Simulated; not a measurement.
One group Y is varied and pulled off as a radical: Y-Bi(OH)2. All species are isolated molecules in the gas phase. Each species was relaxed from one start; no search for lower structures was made at this level. In the def2 sets, heavy atoms carry core potentials. Strings in code marks are SMILES.

Computed with B3LYP-D3(BJ)/def2-TZVP // PBE0-D3(BJ)/def2-SVP. B3LYP has the VWN-RPA correlation part, as in Gaussian.

| species | vertical ionisation energy (Delta-SCF) (eV) | HOMO–LUMO gap (eV) |
|---|---|---|
| group removed as a radical (`[OH][Bi][OH]` (H–O–Bi–O torsion -74°, O–Bi–O–H torsion -22°)) | – | – |
| Y = tert-butyl | 8.35 | 5.30 |
| Y = vinyl (`C=[CH][Bi]([OH])[OH]`) | 9.40 | 5.80 |
| Y = phenyl (`[OH][Bi]([OH])[c]1ccccc1`) | 9.24 | 6.01 |
| Y = 2,2,2-trifluoroethyl (`[OH][Bi]([OH])[CH2]C(F)(F)F`) | 9.75 | 6.13 |
| Y = cyclopentyl (`[OH][Bi]([OH])[CH]1CCCC1`) | 8.82 | 5.82 |
